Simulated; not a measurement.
System: BaF$_{2}$, charge 0, singlet. BaF2 (SMILES [Ba]([F])[F]).
B3LYP-D3(BJ)/def2-TZVP minimum from the program:
```
Ba
F 1 2.2273
F 1 2.2273 2 120.58
```
Charge 0, spin multiplicity 1.

Wanted: atomisation energy (electronic, to ground-state atoms), in kcal/mol. Radicals and triplets start from unrestricted determinants; spin-orbit coupling is neglected. Correlated methods leave the cores frozen (noble-gas shells, and filled d and f shells in the p block). Past Kr the def2 sets carry scalar-relativistic core potentials. CBS(X,Y): correlation extrapolated as X^-3, Hartree-Fock from the larger set. A bracket is a step between two methods taken in the basis named. Where a partner has so few electrons that a lower coupled-cluster level is exact, that level stands in. The restricted determinant of Ba ([Ba], singlet) is unstable towards broken spin symmetry in at least one set run.

CCSD(T)/CBS(def2-TZVPP,def2-QZVPP) + [CCSDT(Q) - CCSD(T)]/def2-TZVPP gives 278.3 kcal/mol.

### Question
How far off this value is PBE/def2-TZVPD, in which direction, and how far these levels: r2SCAN/def2-TZVPD, B3LYP/def2-TZVPD, CCSD(T)/CBS(def2-TZVPP,def2-QZVPP)?

### Answer
PBE gives 287.9 kcal/mol, 9.6 kcal/mol above it. Differences of the others: r2SCAN/def2-TZVPD 7.0; B3LYP/def2-TZVPD -3.2; CCSD(T)/CBS(def2-TZVPP,def2-QZVPP) -0.1 kcal/mol.
